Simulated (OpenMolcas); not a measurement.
## How methods differ on C2H8BN (SMILES BN(C)C)

C2H8BN has 12 atoms, charge 0, and is taken as a singlet. As SMILES, `BN(C)C`. The coordinates come from a PBE0-D4/def2-TZVP relaxation.

Quantity: the vertical ionisation energy (to the doublet cation), in eV. The values are calculated.

| level | kind | program | value (eV) | CPU time (all runs) |
| --- | --- | --- | --- | --- |
| BLYP/cc-pVDZ | GGA | OpenMolcas | 9.27 | 3.5 min |
| PBE/cc-pVDZ | GGA | OpenMolcas | 9.41 | 3.6 min |
| revPBE/cc-pVDZ | GGA | OpenMolcas | 9.35 | 3.8 min |
| r2SCAN/cc-pVDZ | meta-GGA | OpenMolcas | 9.38 | 5.1 min |
| B3LYP/cc-pVDZ | global hybrid | OpenMolcas | 9.49 | 3.5 min |
| BHLYP/cc-pVDZ | global hybrid | OpenMolcas | 9.33 | 3.2 min |
| M06-2X/cc-pVDZ | hybrid meta-GGA | OpenMolcas | 9.61 | 4.6 min |
| PBE0/cc-pVDZ | global hybrid | OpenMolcas | 9.46 | 3.5 min |

The values span 9.27 to 9.61 eV. Times are those of the runs behind each value, whatever else they computed, on shared processors of several kinds: orders of magnitude only.
